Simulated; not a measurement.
Initial-state core-level shifts of the curium ion Cm+ when its valence configuration changes from [Rn] 5f7 7s2. Calculated with a radial shooting solver on a logarithmic mesh with Libxc functionals: scalar-relativistic Kohn-Sham, r2SCAN, spin-polarised, spherical densities, finite nucleus; open shells are filled with parallel spins first (spin-orbit coupling, left out, can overturn this in heavy ions); meta-GGA in the generalised Kohn-Sham scheme; Fermi nuclear charge, rms radius 5.8153 fm. Shifts are changes of the shell-averaged eigenvalues in eV (positive: less bound); the change of the density at the nucleus, which sets a Mossbauer isomer shift, is in e/bohr^3, on a base of 9.647e+06.

valence	3p	4p	4f	5p	density at nucleus
5f6 6d1 7s2	-6.198	-6.120	-6.157	-5.799	+199.3
5f6 7s2 7p1	-9.415	-9.332	-9.365	-9.008	+260.6
5f6.5 7s2 7p0.5	-4.644	-4.608	-4.624	-4.464	+124.2
5f8.5 7p0.5	+8.651	+8.631	+8.663	+8.411	-685.6
5f7 7s1 7p1	-1.256	-1.256	-1.256	-1.253	-257.7
5f7 7s1.5 7p0.5	-0.697	-0.697	-0.697	-0.695	-131.2
5f7 6d1 7s1	+1.667	+1.669	+1.665	+1.691	-267.3
5f8 7s1	+6.671	+6.651	+6.673	+6.483	-406.4
5f5.5 7s2 7p1.5	-14.316	-14.173	-14.224	-13.631	+405.8

Cost: 10 timed runs behind this took 0.3 to 0.35 s of wall time each (median 0.31 s), on one thread (processor not recorded).
